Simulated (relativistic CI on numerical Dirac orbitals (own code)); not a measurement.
**One change at a time: At VIII**

Base calculation: Dirac-Coulomb-Breit CI, KLI orbitals optimised for each configuration, QED by a radiative potential, unscaled Slater integrals.

Configurations in the expansion (outside the closed core [Kr] 4d10 4f14 5s2): 5p6 5d10, 5p6 5d9 6s, 5p6 5d9 5f, 5p6 5d9 6p, 5p6 5d9 5g, 5p6 5d9 6d, 5p6 5d9 7s, 5p6 5d9 7p, 5p5 5d10 5f, 5p6 5d9 6f. Double excitations out of closed p, d and f shells are left out; levels of such configurations are missing from the list, as are those of other unlisted configurations, and high levels can miss mixing partners.

Variants: (1) non-relativistic limit; (2) one mean potential for all configurations. Shifts of the energy above 5p6 5d10 1S_0, in cm⁻¹, for the lowest level and the first level of each name with at least 55 % of one term (blank where a level changes its place among those of its configuration and J or its character, or is not in the variant):

```tsv
Level	Base	Δ(1)	Δ(2)
5p6 5d10 1S_0	0	0	0
5p6 5d9 6s 3D_3	239059	+108572	-850
5p6 5d9 6s 3D_2	244746	+102886	-814
5p6 5d9 6s 3D_1	271741	+75891	-708
5p6 5d9 6s 1D_2	276636	+78020	-671
5p6 5d9 6p 3P°_2	354426	+82403	-323
5p6 5d9 6p 3F°_2	387612	+55027	-63
5p6 5d9 6p 3F°_4	401918	+40720	+48
5p6 5d9 6p 1D°_2	407100	+46232	+96
5p6 5d9 6p 1P°_1	408554	+44149	+282
5p6 5d9 6p 3D°_3	411298		+152
5p6 5d9 6p 3P°_0	428823	+8006	+245
5p6 5d9 6p 3D°_1	438614	+14718	+369
5p6 5d9 6p 3D°_2	442850	+10483	+380
5p6 5d9 5f 3P°_0	508648	+18334	-974
5p6 5d9 5f 3P°_1	512388	+14594	-962
5p6 5d9 5f 3P°_2	518788	+8194	-939
5p6 5d9 5f 3H°_6	521919	+17885	-948
5p6 5d9 5f 3H°_5	524692	+15111	-971
5p6 5d9 5f 3F°_4	532603		-941
5p6 5d9 5f 3G°_5	536619		-930
5p6 5d9 5f 3D°_1	543540	+5170	-880
```

At this charge configurations can still be misplaced by up to about 7 % of their energy. Levels and lines within the n = 5 or 6 shells can be off by up to 10 % or somewhat more, and those that change n by about 2 %, since core polarisation is missing. Levels that differ in their count of f electrons can be misplaced by several ten thousand cm⁻¹, since the correlation energy of f electrons is missing or only estimated; rates across such gaps can be off by orders of magnitude.

Ionisation energy from the two ground configurations alone: base 130.134 eV. The NIST ASD value (theoretical) is 130.1 eV.

LS names give the leading component of a level, which can be under half, so a name can repeat, a term be missing and a line seem to break the LS rules.

Run times: 3 timed runs behind this took 0.42 to 1.1 s of wall time each, on one thread of Arm Neoverse V2. The hosts were shared, so the times are rough.
